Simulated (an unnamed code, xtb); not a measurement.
# Two isomers of C2H2F2Si

Structure a is `C#C[SiH](F)F`, a singlet and structure b is `F[Si]1(F)C=C1`, a singlet. Both are isolated molecules in the gas phase, relaxed with B3LYP-D3(BJ)/def2-SVP.

a (Å):

```yaml
atoms:
  - { symbol: C, position_ang: [-3.9147, -0.2349, -2.9867] }
  - { symbol: C, position_ang: [-3.3579, -0.7019, -2.0112] }
  - { symbol: F, position_ang: [-1.2771, -2.2707, -0.9961] }
  - { symbol: F, position_ang: [-2.0583, -0.2414, 0.4219] }
  - { symbol: Si, position_ang: [-2.5753, -1.4276, -0.5415] }
  - { symbol: H, position_ang: [-4.4028, 0.1806, -3.8504] }
  - { symbol: H, position_ang: [-3.4771, -2.3069, 0.2201] }
```

b (Å):

```yaml
atoms:
  - { symbol: C, position_ang: [-2.3259, -1.0851, -2.1580] }
  - { symbol: C, position_ang: [-2.1743, -0.9698, -0.8029] }
  - { symbol: F, position_ang: [-4.9155, -2.1620, -1.0858] }
  - { symbol: F, position_ang: [-4.8188, 0.3584, -1.3111] }
  - { symbol: Si, position_ang: [-3.8750, -0.9494, -1.3053] }
  - { symbol: H, position_ang: [-1.6116, -1.1862, -2.9811] }
  - { symbol: H, position_ang: [-1.2951, -0.9453, -0.1516] }
```

Quicker runs give these differences E(b) − E(a): GFN2-xTB +1.612 eV; HF/STO-3G +1.429 eV (at GFN2-xTB geometries); r2SCAN-D4/def2-SVP +0.293 eV (at GFN2-xTB geometries).

**Question.** Estimate E(b) − E(a) at the level CCSD(T)/def2-SVP + ΔMP2/def2-TZVPP.

**Answer.** Calculated at CCSD(T)/def2-SVP + ΔMP2/def2-TZVPP: E(b) − E(a) = +0.533 eV, so structure a lies lower.

The same difference at several levels:

```tsv
level	geometry	E(b) − E(a) (eV)	departure from the last row (eV)	job, with rough time for the two
GFN2-xTB	GFN2-xTB	+1.612	+1.079	optimisation
HF/STO-3G	GFN2-xTB	+1.429	+0.896	single point, 0.36 s
r2SCAN-D4/def2-SVP	GFN2-xTB	+0.293	−0.240	single point, 4.4 s
B3LYP-D3(BJ)/def2-SVP	B3LYP-D3(BJ)/def2-SVP	+0.422	−0.111	optimisation, 32 s
HF/def2-SVP	B3LYP-D3(BJ)/def2-SVP	+0.632	+0.099	part of the CCSD(T) run
MP2/def2-SVP	B3LYP-D3(BJ)/def2-SVP	+0.556	+0.023	part of the CCSD(T) run
CCSD(T)/def2-SVP	B3LYP-D3(BJ)/def2-SVP	+0.527	−0.006	single point
CCSD(T)/def2-SVP + ΔMP2/def2-TZVPP	B3LYP-D3(BJ)/def2-SVP	+0.533		single point, 26 s
```

As drawn, b has 1 C–Si, 1 C=C, 1 C–H in place of 1 C≡C, 1 Si–H. Structure a has no ring, b a 3-membered ring.

None of the levels shown reverses the order. The largest departure from CCSD(T)/def2-SVP + ΔMP2/def2-TZVPP is that of GFN2-xTB, 1.079 eV. The last row adds to CCSD(T) the change of the MP2 difference between the two basis sets, here +0.006 eV.

With harmonic frequencies from B3LYP-D3(BJ)/def2-SVP (ideal gas, rigid rotor, one conformer each, 298.15 K, 1 atm): on the last row, ΔE + ΔZPE = +0.608, ΔH = +0.591, ΔG = +0.654 eV.

The correlated steps freeze 9 core orbitals. Run with the unnamed code, xtb 6.7.1; the last row on 1 thread of Arm Neoverse V1 on a shared host.

Wall-clock times with 7 atoms in the input: unnamed code (12 runs), 0.18 to 84 s each. They ran on one thread of Arm Neoverse V1. Each time covers all that its run computed. The machines were shared, so the times are rough. The unnamed code was a development build.
